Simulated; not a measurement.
All-electron atom: Ac3+ in [Rn]. Calculated with a radial shooting solver on a logarithmic mesh with Libxc functionals: Dirac Kohn-Sham, BLYP, spin-unpolarised, spherical densities, finite nucleus; Fermi nuclear charge, rms radius 5.6697 fm.

Unscreened Slater integrals over Kohn-Sham orbitals (cm^-1). Large and small components are both included.

integral,value
"F0(6p3/2,6p3/2)",99185
"F2(6p3/2,6p3/2)",54479
"F0(6p3/2,6p1/2)",104390
"G2(6p3/2,6p1/2)",54699
"F0(6p3/2,6s1/2)",108870
"G1(6p3/2,6s1/2)",65484
"F0(6p3/2,5d5/2)",120910
"F2(6p3/2,5d5/2)",40033
"G1(6p3/2,5d5/2)",12088
"G3(6p3/2,5d5/2)",11503
"F0(6p1/2,6p1/2)",110950
"F0(6p1/2,6s1/2)",116760
"G1(6p1/2,6s1/2)",80016
"F0(6p1/2,5d5/2)",133000
"G3(6p1/2,5d5/2)",17398
"F0(6s1/2,6s1/2)",123930
"F0(6s1/2,5d5/2)",145300
"G2(6s1/2,5d5/2)",27445
"F0(5d5/2,5d5/2)",202650
"F2(5d5/2,5d5/2)",107380
"F4(5d5/2,5d5/2)",72899

Run time: the calculation behind this took 0.16 s (wall time) on one thread (processor not recorded).
